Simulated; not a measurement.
A nudged elastic band was laid between two geometries of C2H8BrNSi (13 atoms, charge 0, multiplicity 1).

Theory: RKS PBE-D4/def2-SVP.

| Item | Value |
| --- | --- |
| movable images | 5 |
| climbing image | yes |
| spring | 5.0 eV/Å² |
| optimiser | quadratic models (default) |
| start path | IDPP |
| force threshold | 0.03 eV/Å |
| iteration limit | 60 |
| end points | relaxed |

First end point:

```xyz
13
Properties=species:S:1:pos:R:3
C -1.779 -0.173 0.586
Si 0.061 -0.192 0.953
Br 0.576 -1.987 2.232
C 1.075 -0.268 -0.652
N 0.805 0.989 -1.360
H -1.970 0.627 -0.158
H -2.379 0.024 1.497
H -2.102 -1.142 0.155
H 0.470 1.028 1.737
H 2.147 -0.517 -0.456
H 0.665 -1.117 -1.242
H 1.109 0.938 -2.340
H 1.341 1.756 -0.936
```

Last end point:

```xyz
13
Properties=species:S:1:pos:R:3
C -1.736 -0.066 0.386
Si 0.066 -0.203 0.923
Br 0.265 -1.960 2.339
C 1.228 -0.370 -0.575
N 1.179 0.815 -1.445
H -1.868 0.777 -0.324
H -2.392 0.118 1.259
H -2.072 -1.000 -0.108
H 0.463 1.036 1.686
H 2.271 -0.534 -0.229
H 0.970 -1.275 -1.166
H 0.230 0.962 -1.813
H 1.416 1.666 -0.918
```

(1) Which bonds break or form, and what moves?

(2) Give the energies along the band, and the barrier.

(3) What is the geometry of the highest image?

(4) What are the harmonic wavenumbers there?

Results:

(1) No bond is made or broken. The height of N5 over the plane of its neighbours goes from -0.39 to 0.38 Å.

(2) The forces met the threshold. The highest image is number 3 of 0 to 6, 0.169 eV above the first end and 0.157 eV above the last; the last end lies 0.012 eV above the first. A vibrational analysis at the climbing image gives one clearly imaginary mode, 604i cm⁻¹: a first-order saddle point.

```csv
image,path coordinate (Å),energy (eV),height of N5 over the plane of its neighbours (Å)
0,0.00,0.000,-0.39
1,0.31,0.011,-0.37
2,0.63,0.052,-0.30
3,0.94,0.169,0.01
4,1.19,0.076,0.26
5,1.43,0.019,0.37
6,1.67,0.012,0.38
```

(3) 
```xyz
13
Properties=species:S:1:pos:R:3:forces:R:3
C -1.752 -0.109 0.431 0.00 0.01 0.00
Si 0.052 -0.217 0.958 0.00 0.00 -0.01
Br 0.300 -1.991 2.358 0.00 0.00 0.00
C 1.192 -0.340 -0.564 0.00 -0.01 0.01
N 1.051 0.905 -1.286 0.00 -0.01 0.00
H -1.856 0.690 -0.330 0.00 0.00 0.00
H -2.408 0.132 1.291 0.00 0.00 0.00
H -2.092 -1.069 -0.008 0.00 0.00 0.00
H 0.446 1.009 1.739 0.00 0.00 0.00
H 2.247 -0.582 -0.291 -0.01 0.00 0.00
H 0.853 -1.184 -1.200 0.01 0.01 0.00
H 0.553 0.954 -2.168 0.00 0.01 0.00
H 1.436 1.767 -0.914 0.00 0.00 -0.01
```

(4) 604i, 92, 105, 150, 168, 210, 213, 238, 398, 587, 644, 671, 738, 783, 809, 864, 973, 1101, 1203, 1219, 1261, 1373, 1381, 1381, 1534, 2145, 2928, 2978, 3025, 3081, 3090, 3568, 3695 cm⁻¹.

Run time: 91 s on 2 threads of Arm Neoverse V2, with other jobs on the host, peak memory 0.18 GiB.
